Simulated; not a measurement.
Values are calculated unless marked as measured or tabulated.
Pt V, 74 electrons, occupied as [Xe] 4f14 5d6. Level of theory: Dirac Kohn-Sham, LDA (Slater exchange, Perdew-Zunger correlation), spin-unpolarised, spherical densities, finite nucleus; open shells are shared between the two j in proportion to 2j + 1; Fermi nuclear charge, rms radius 5.427 fm (a radial shooting solver on a logarithmic mesh with Libxc functionals).

Spin-orbit splittings of the eigenvalues, e(l+1/2) - e(l-1/2), with zeta = 2 splitting/(2l+1) and mean radii in bohr:

| shell | occ. | splitting (eV) | zeta (eV) | <r> j=l-1/2 | <r> j=l+1/2 |
|---|---|---|---|---|---|
| 2p | 6 | 1727 | 1151 | 0.05908 | 0.06751 |
| 3p | 6 | 379.5 | 253.0 | 0.1769 | 0.1924 |
| 3d | 10 | 81.89 | 32.76 | 0.1676 | 0.1724 |
| 4p | 6 | 90.65 | 60.43 | 0.4180 | 0.4521 |
| 4d | 10 | 16.86 | 6.746 | 0.4618 | 0.4731 |
| 4f | 14 | 3.466 | 0.9903 | 0.5115 | 0.5187 |
| 5p | 6 | 15.62 | 10.41 | 1.020 | 1.111 |
| 5d | 6 | 1.799 | 0.7196 | 1.410 | 1.448 |
| 6p | 0 | 2.640 | 1.760 | 2.477 | 2.650 |

The run behind this took 0.17 s (wall time) on one thread of Intel Xeon Platinum 8375C. The host was shared, so the time is rough.
